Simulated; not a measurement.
Reactions of CH₈BNSi₂, SMILES `C[SiH2]B1N[SiH2]1`.

Program: an electronic-structure code. Geometries: PBE0-D4/def2-TZVP. ΔE: electronic, gas phase. CBS: MP2 limit from def2 TZ/QZ plus the TZ coupled-cluster correction, frozen cores. This one scheme is used for every species. DFT in def2-TZVPP. Elements past krypton have def2 core potentials. For As, Te outer-core shells are correlated without core-valence functions, which leaves a few kJ/mol of doubt a bond. Scalar relativity is left out up to krypton. One conformer a species, not always the lowest.

```csv
reaction,PBE0-D4 (kJ/mol),PBE-D4 (kJ/mol)
`C[SiH2]B1N[SiH2]1` + `C=COC` → `C=CO[SiH2]C` + `CB1N[SiH2]1`,-170,-162
`C[SiH2]B1N[SiH2]1` + `[CH3][AlH][Cl]` → `C[SiH2][Al]([CH3])[Cl]` + `B1N[SiH2]1`,-9,-10
`C[SiH2]B1N[SiH2]1` + `SS` → `C[SiH2]SS` + `B1N[SiH2]1`,-64,-62
`C[SiH2]B1N[SiH2]1` + `CNCO` → `C[SiH2]NCO` + `CB1N[SiH2]1`,-128,-123
`C[SiH2]B1N[SiH2]1` + `OBCl` → `ClB1N[SiH2]1` + `C[SiH2]BO`,41,41
`C[SiH2]B1N[SiH2]1` + `C=NC[TeH]` → `[TeH]B1N[SiH2]1` + `C=NC[SiH2]C`,-82,-74
`C[SiH2]B1N[SiH2]1` + `C[NH][AlH2]` → `C[SiH2][N](C)[AlH2]` + `B1N[SiH2]1`,-47,-42
`C[SiH2]B1N[SiH2]1` + `C[SiH2]Cl` → `C[SiH2]C[SiH2]Cl` + `B1N[SiH2]1`,-3,1
`C[SiH2]B1N[SiH2]1` + `CSS` → `C[SiH2]SSC` + `B1N[SiH2]1`,-66,-63
`C[SiH2]B1N[SiH2]1` + `O[AsH2]` → `C[SiH2][AsH]O` + `B1N[SiH2]1`,-30,-30
```

(1) Give the CCSD(T)/CBS values in the same order. (Best estimate.)

Largest T1 diagnostic: 0.014, for `B1N[SiH2]1`.

## Answers

(1) Computed: -181, -5, -68, -134, 43, -84, -58, -9, -71, -31 kJ/mol.

Wall-clock times of runs on species here (4 to 15 atoms): PBE-D4/def2-TZVPP single point (25 runs), 0.65 to 25 s each on 2 to 4 threads, plus one NVIDIA H100 GPU for 3 of the runs; PBE0-D4/def2-TZVP vibrational analysis (17 runs), 11 s to 3.6 min each on 2 to 4 threads, plus one NVIDIA H100 GPU for one of the runs. They ran on various AMD EPYC, Arm Neoverse and Intel Xeon processors (where recorded). Some hosts and some GPUs were shared, and the program was a development build.
